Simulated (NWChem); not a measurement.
Molecule: C2H10AlN; SMILES of its parts N.[CH3][AlH][CH3]

```xyz
14

Al     0.2240     0.0004    -0.4999
H     -0.0125     0.0005    -2.1065
C      0.8263     1.7083     0.3294
H      0.2708     2.5989    -0.0389
H      1.8969     1.9008     0.0976
H      0.7494     1.7052     1.4395
C      0.8333    -1.7054     0.3283
H      1.9045    -1.8938     0.0957
H      0.2810    -2.5980    -0.0400
H      0.7571    -1.7031     1.4384
N     -1.7967    -0.0039     0.0730
H     -2.2890    -0.8328    -0.2893
H     -2.2925     0.8232    -0.2889
H     -1.9143    -0.0042     1.0965
```
Atoms are numbered in this order, from 1.

Computed with NWChem. Pople sets run with spherical d functions. All runs use the structure optimised with PBE-D3(BJ)/def2-SVP. No frequency run checked for a minimum. Vzz is the largest principal value of the second derivative of the potential at the nucleus (NWChem prints the opposite sign); η is the asymmetry. Non-relativistic.

| level | Vzz Al1 (a.u.) | η Al1 | Vzz N11 (a.u.) | η N11 |
|---|---|---|---|---|
| PBE/6-31G* | [?] | 0.08 | [?] | 0.01 |
| B3LYP/6-31G* | 0.713 | 0.10 | -0.644 | 0.01 |
| B3LYP/def2-SVP | 0.746 | 0.07 | -0.677 | 0.00 |

Q: Some entries are withheld; supply them.

A: 
- PBE/6-31G*, Vzz Al1 (a.u.): 0.699
- PBE/6-31G*, Vzz N11 (a.u.): -0.605
